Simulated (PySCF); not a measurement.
The gradient vanishes at this geometry of SiH5 (point group C4v).

```xyz
6

Si     0.0031     0.0031     0.0673
H      0.0007     0.0007     1.5566
H      1.4849    -0.0038    -0.4052
H     -0.0038     1.4849    -0.4052
H     -1.4814    -0.0038    -0.4067
H     -0.0038    -1.4814    -0.4067
```
Charge 0, spin multiplicity 2.

Question: A frequency calculation with PBE0-D3(BJ)/def2-SVP, unrestricted, density fitting (PySCF) follows. What does it show?

Answer: First-order saddle, 396i cm⁻¹. Modes (cm⁻¹): 396i, 186, 186, 812, 902, 902, 1033, 1615, 1847, 1848, 1967, 2263. The lowest imaginary mode moves mainly H6, H5, H4, H3. Stepping along it and relaxing lowers the energy by 0.342 eV: it ends as a complex of H4Si + H (closest contact H5···H6 3.1 Å), SMILES [H].[SiH4], and the point group is then Cs, close to C3v (minimum of the loosely bound pieces, with the H atom slightly off the threefold axis). Grid noise in these wavenumbers is a few cm⁻¹. At the final point <S²> = 0.75. At the end point: Which piece holds the spin is not read from the run. At the end point: Distances between the pieces and their soft modes are only loosely converged.
